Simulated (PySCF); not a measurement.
PySCF job for Al2(mu-Cl)2(Me)4 (C₄H₁₂Al₂Cl₂), SMILES [CH3][Al]([CH3])[Cl].[CH3][Al]([CH3])[Cl] (of the two monomers; the molecule is their bridged dimer), neutral, multiplicity 1, PBE0-D3(BJ)/def2-SVP. Geometry optimised at PBE0-D3(BJ)/def2-SVP. The isomer is the one that the SMILES or the coordinates give; other isomers of the formula were not compared.

```python
import numpy as np
from pyscf import gto, scf, dft, df
from pyscf.hessian import thermo

mol = gto.M(
    atom='''
    Al    1.64997289   -0.00000000    0.00136367
    Al   -1.64997289    0.00000000    0.00136367
    Cl    0.00000000   -1.64600635   -0.00882377
    C     2.47957559    0.00000000    1.76025775
    H     3.11912544    0.88758371    1.89968396
    H     1.72989827    0.00000000    2.56727208
    H     3.11912545   -0.88758370    1.89968396
    C     2.50270266   -0.00000000   -1.74637056
    H     3.14407412    0.88756347   -1.87725148
    H     3.14407412   -0.88756347   -1.87725148
    H     1.76374876   -0.00000001   -2.56318380
    Cl   -0.00000000    1.64600635   -0.00882378
    C    -2.47957558    0.00000000    1.76025775
    H    -3.11912545    0.88758370    1.89968396
    H    -3.11912545   -0.88758370    1.89968396
    H    -1.72989827    0.00000001    2.56727208
    C    -2.50270266   -0.00000001   -1.74637056
    H    -3.14407412    0.88756347   -1.87725148
    H    -1.76374877   -0.00000001   -2.56318380
    H    -3.14407412   -0.88756348   -1.87725148
    ''',
    basis='def2-SVP',
    charge=0,
    spin=0,
    max_memory=1600,
    verbose=3,
)
mf = dft.RKS(mol, xc='pbe0').density_fit(auxbasis='def2-universal-jkfit')
mf.disp = 'd3bj'
mf.grids.level = 3
mf.conv_tol = 1e-11
mf.max_cycle = 100
mf.kernel()

# [left out here: the lines that compute and print the analytic Hessian (its translational invariance restored by hand, since the grid's response is missing), thermochemistry and intensities]
```

Log of the run:

```
[...]
      16   C                 0.03  0.00 -0.01    0.00 -0.03 -0.00    0.00 -0.03 -0.00
      17   H                -0.25 -0.19  0.04    0.11  0.03 -0.21    0.11  0.03 -0.21
      18   H                 0.15 -0.00  0.10    0.00  0.36  0.00    0.00  0.36  0.00
      19   H                -0.25  0.19  0.04   -0.11  0.03  0.21   -0.11  0.03  0.21
Mode                                42                  43                  44
Irrep
Freq [cm^-1]                     3045.1063           3045.1169           3046.0479
Reduced mass [au]                   1.0365              1.0365              1.0364
Force const [Dyne/A]                5.6629              5.6630              5.6658
Char temp [K]                    4381.2299           4381.2453           4382.5847
Normal mode                   x     y     z       x     y     z       x     y     z
       0  Al                 0.00  0.00  0.00   -0.00 -0.00 -0.00    0.00 -0.00 -0.00
       1  Al                -0.00  0.00  0.00   -0.00 -0.00  0.00    0.00 -0.00  0.00
       2  Cl                -0.00 -0.00 -0.00    0.00 -0.00 -0.00   -0.00  0.00  0.00
       3   C                -0.01  0.00 -0.02    0.01 -0.00  0.02   -0.01  0.00 -0.02
       4   H                 0.18  0.25  0.03   -0.18 -0.25 -0.03    0.16  0.22  0.03
       5   H                -0.20 -0.00  0.20    0.19  0.00 -0.20   -0.17  0.00  0.18
       6   H                 0.18 -0.25  0.03   -0.18  0.25 -0.03    0.16 -0.22  0.03
       7   C                 0.01 -0.00 -0.02   -0.01 -0.00  0.02   -0.01  0.00  0.02
       8   H                -0.16 -0.22  0.03    0.16  0.22 -0.03    0.18  0.25 -0.03
       9   H                -0.16  0.22  0.03    0.16 -0.22 -0.03    0.18 -0.25 -0.03
      10   H                 0.17  0.00  0.17   -0.17 -0.00 -0.18   -0.19 -0.00 -0.20
      11  Cl                -0.00  0.00 -0.00    0.00  0.00 -0.00   -0.00 -0.00  0.00
      12   C                 0.01 -0.00 -0.02    0.01 -0.00 -0.02   -0.01 -0.00  0.02
      13   H                -0.18  0.25  0.03   -0.18  0.25  0.03    0.16 -0.22 -0.03
      14   H                -0.18 -0.25  0.03   -0.18 -0.25  0.03    0.16  0.22 -0.03
      15   H                 0.20 -0.00  0.20    0.20  0.00  0.20   -0.17  0.00 -0.18
      16   C                -0.01 -0.00 -0.02   -0.01 -0.00 -0.02   -0.01 -0.00 -0.02
      17   H                 0.16 -0.22  0.03    0.16 -0.22  0.03    0.18 -0.25  0.03
      18   H                -0.17  0.00  0.17   -0.17  0.00  0.18   -0.19  0.00  0.20
      19   H                 0.16  0.22  0.03    0.16  0.22  0.03    0.18  0.25  0.03
Mode                                45                  46                  47
Irrep
Freq [cm^-1]                     3046.1181           3143.6856           3143.7451
Reduced mass [au]                   1.0364              1.1004              1.1004
Force const [Dyne/A]                5.6660              6.4073              6.4075
Char temp [K]                    4382.6858           4523.0637           4523.1493
Normal mode                   x     y     z       x     y     z       x     y     z
       0  Al                -0.00  0.00  0.00   -0.00  0.00 -0.00    0.00 -0.00  0.00
       1  Al                 0.00  0.00  0.00   -0.00 -0.00  0.00   -0.00 -0.00  0.00
       2  Cl                 0.00  0.00 -0.00   -0.00  0.00  0.00    0.00  0.00  0.00
       3   C                 0.01 -0.00  0.02   -0.00  0.04  0.00    0.00 -0.05 -0.00
       4   H                -0.16 -0.22 -0.03   -0.20 -0.27 -0.04    0.20  0.28  0.04
       5   H                 0.17 -0.00 -0.17    0.00  0.01 -0.00   -0.00 -0.01  0.00
       6   H                -0.16  0.22 -0.03    0.20 -0.27  0.04   -0.20  0.28 -0.04
       7   C                 0.01 -0.00 -0.02   -0.00 -0.04 -0.00    0.00  0.04  0.00
       8   H                -0.18 -0.25  0.03    0.19  0.26 -0.04   -0.19 -0.26  0.04
       9   H                -0.18  0.25  0.03   -0.19  0.26  0.04    0.19 -0.26 -0.04
      10   H                 0.19  0.00  0.20    0.00 -0.01  0.00   -0.00  0.01 -0.00
      11  Cl                 0.00 -0.00 -0.00    0.00  0.00 -0.00   -0.00  0.00 -0.00
      12   C                -0.01 -0.00  0.02   -0.00 -0.05 -0.00   -0.00 -0.04 -0.00
      13   H                 0.16 -0.22 -0.03   -0.20  0.28  0.04   -0.20  0.27  0.04
      14   H                 0.16  0.22 -0.03    0.20  0.28 -0.04    0.20  0.27 -0.04
      15   H                -0.17 -0.00 -0.17    0.00 -0.01  0.00    0.00 -0.01  0.00
      16   C                -0.01 -0.00 -0.02   -0.00  0.04  0.00   -0.00  0.04  0.00
      17   H                 0.18 -0.25  0.03    0.19 -0.26  0.04    0.19 -0.26  0.04
      18   H                -0.19  0.00  0.20    0.00  0.01 -0.00    0.00  0.01 -0.00
      19   H                 0.18  0.25  0.03   -0.19 -0.26 -0.04   -0.19 -0.26 -0.04
Mode                                48                  49                  50
Irrep
Freq [cm^-1]                     3144.3998           3144.4137           3154.3157
Reduced mass [au]                   1.1003              1.1002              1.1013
Force const [Dyne/A]                6.4099              6.4090              6.4559
Char temp [K]                    4524.0912           4524.1113           4538.3580
Normal mode                   x     y     z       x     y     z       x     y     z
       0  Al                -0.00  0.00  0.00    0.00 -0.00 -0.00   -0.00 -0.00  0.00
       1  Al                 0.00 -0.00 -0.00    0.00 -0.00 -0.00    0.00 -0.00  0.00
       2  Cl                -0.00  0.00 -0.00    0.00  0.00 -0.00    0.00  0.00 -0.00
       3   C                -0.00  0.04  0.00    0.00 -0.04 -0.00   -0.05 -0.00  0.03
       4   H                -0.19 -0.26 -0.04    0.19  0.26  0.04    0.14  0.20  0.04
       5   H                 0.00  0.01 -0.00   -0.00 -0.01  0.00    0.38 -0.00 -0.41
       6   H                 0.19 -0.26  0.04   -0.19  0.26 -0.04    0.14 -0.20  0.04
       7   C                 0.00  0.04  0.00   -0.00 -0.04 -0.00    0.01 -0.00  0.01
       8   H                -0.20 -0.27  0.04    0.21  0.28 -0.04   -0.02 -0.04  0.01
       9   H                 0.20 -0.27 -0.04   -0.21  0.28  0.04   -0.02  0.04  0.01
      10   H                -0.00  0.01 -0.00    0.00 -0.01  0.00   -0.07 -0.00 -0.08
      11  Cl                 0.00  0.00  0.00   -0.00  0.00  0.00    0.00 -0.00 -0.00
      12   C                 0.00 -0.04  0.00   -0.00 -0.04 -0.00    0.05 -0.00  0.03
      13   H                -0.19  0.26  0.04   -0.19  0.26  0.04   -0.14  0.20  0.04
      14   H                 0.19  0.26 -0.04    0.19  0.26 -0.04   -0.14 -0.20  0.04
      15   H                -0.00 -0.01 -0.00    0.00 -0.01  0.00   -0.38 -0.00 -0.41
      16   C                 0.00 -0.04 -0.00    0.00 -0.04 -0.00   -0.01 -0.00  0.01
      17   H                -0.21  0.27 -0.04   -0.20  0.27 -0.04    0.02 -0.04  0.01
      18   H                -0.00 -0.01  0.00   -0.00 -0.01  0.00    0.07 -0.00 -0.08
      19   H                 0.21  0.27  0.04    0.20  0.27  0.04    0.02  0.04  0.01
Mode                                51                  52                  53
Irrep
Freq [cm^-1]                     3154.3774           3154.6544           3154.6586
Reduced mass [au]                   1.1013              1.1014              1.1013
Force const [Dyne/A]                6.4565              6.4578              6.4576
Char temp [K]                    4538.4467           4538.8454           4538.8514
Normal mode                   x     y     z       x     y     z       x     y     z
       0  Al                 0.00  0.00 -0.00    0.00  0.00  0.00   -0.00  0.00 -0.00
       1  Al                 0.00 -0.00  0.00    0.00  0.00 -0.00    0.00  0.00 -0.00
       2  Cl                -0.00  0.00 -0.00   -0.00  0.00  0.00    0.00  0.00  0.00
       3   C                 0.05  0.00 -0.03    0.01  0.00 -0.00   -0.01  0.00  0.01
       4   H                -0.14 -0.21 -0.04   -0.01 -0.02 -0.00    0.03  0.04  0.01
       5   H                -0.38  0.00  0.42   -0.04  0.00  0.04    0.07  0.00 -0.07
       6   H                -0.14  0.21 -0.04   -0.01  0.02 -0.00    0.03 -0.04  0.01
       7   C                -0.01 -0.00 -0.00    0.05 -0.00  0.03   -0.05  0.00 -0.03
       8   H                 0.01  0.02 -0.00   -0.14 -0.20  0.04    0.14  0.21 -0.04
       9   H                 0.01 -0.02 -0.00   -0.14  0.20  0.04    0.14 -0.21 -0.04
      10   H                 0.04 -0.00  0.05   -0.37 -0.00 -0.42    0.38  0.00  0.42
      11  Cl                -0.00 -0.00 -0.00   -0.00 -0.00  0.00    0.00 -0.00  0.00
      12   C                 0.05 -0.00  0.03    0.01  0.00  0.00    0.01  0.00  0.01
      13   H                -0.14  0.21  0.04   -0.02  0.02  0.00   -0.02  0.04  0.01
      14   H                -0.14 -0.21  0.04   -0.02 -0.02  0.00   -0.02 -0.04  0.01
      15   H                -0.38 -0.00 -0.42   -0.04  0.00 -0.04   -0.07  0.00 -0.07
      16   C                -0.01 -0.00  0.00    0.05  0.00 -0.03    0.05  0.00 -0.03
      17   H                 0.01 -0.02  0.00   -0.14  0.21 -0.04   -0.14  0.20 -0.04
      18   H                 0.04 -0.00 -0.05   -0.38  0.00  0.43   -0.37  0.00  0.41
      19   H                 0.01  0.02  0.00   -0.14 -0.21 -0.04   -0.14 -0.20 -0.04
temperature 298.1500 [K]
pressure 101325.00 [Pa]
Rotational constants [GHz] 1.25892 0.68768 0.68346
Symmetry number 2
Zero-point energy (ZPE) 0.14704 [Eh]   386042.590 [J/mol]
                           tot       elec      trans        rot        vib
Entropy [J/mol/K]       502.246      0.000    173.853    122.581    205.813
Cv [J/mol/K]            208.637      0.000     12.472     12.472    183.693
Cp [J/mol/K]            216.951      0.000     20.786     12.472    183.693
Internal energy [J/mol]                      3718.434   3718.434 417884.914
Internal energy [Eh]   -1563.70082  -1563.86282
Enthalpy [J/mol]                             6197.391   3718.434 417884.914
Enthalpy [Eh]          -1563.69988
Gibbs free energy [J/mol]                  -45636.788 -32828.968 356521.770
Gibbs free energy [Eh] -1563.75691
mode   freq/cm-1   IR/(km/mol)
   1       -7.35         0.043
   2       82.36         0.000
   3       93.28         0.000
   4       98.38         0.000
   5       98.54         0.000
   6       98.90         0.009
   7      112.51         0.000
   8      128.80         0.001
   9      141.82         1.550
  10      143.95         0.007
  11      148.75         7.643
  12      152.98         0.000
  13      182.71        12.044
  14      209.10         0.000
  15      256.90         0.000
  16      324.18       159.209
  17      339.63         0.003
  18      364.61        63.180
  19      579.30        81.655
  20      590.12         0.001
  21      606.25         0.003
  22      611.74         5.188
  23      619.18         0.000
  24      620.52         0.000
  25      677.37         0.000
  26      721.70       324.544
  27      723.42       219.882
  28      727.59         0.002
  29      737.42       180.854
  30      739.95         0.046
  31     1214.06        29.044
  32     1214.72         0.082
  33     1216.25         0.576
  34     1216.93       102.150
  35     1415.51         0.000
  36     1417.86         0.000
  37     1417.97         0.000
  38     1420.45         1.628
  39     1421.86         2.548
  40     1424.32         0.000
  41     1425.16         0.000
  42     1427.62         7.660
  43     3045.11         6.287
  44     3045.12         0.007
  45     3046.05         3.052
  46     3046.12         0.023
  47     3143.69         0.000
  48     3143.75         0.017
  49     3144.40         0.000
  50     3144.41        17.350
  51     3154.32         1.781
  52     3154.38         6.397
  53     3154.65         9.527
  54     3154.66         0.910
max |gradient| / (hartree/bohr): 0.00010741192904261028
APT charges: [ 1.5573  1.5573 -0.7215 -0.4813  0.0194  0.0245  0.0194 -0.4813  0.0195
  0.0195  0.0246 -0.7215 -0.4813  0.0194  0.0194  0.0245 -0.4813  0.0195
  0.0246  0.0195]
```

The run converged.

Cost: about 15 core-minutes (a rough figure).
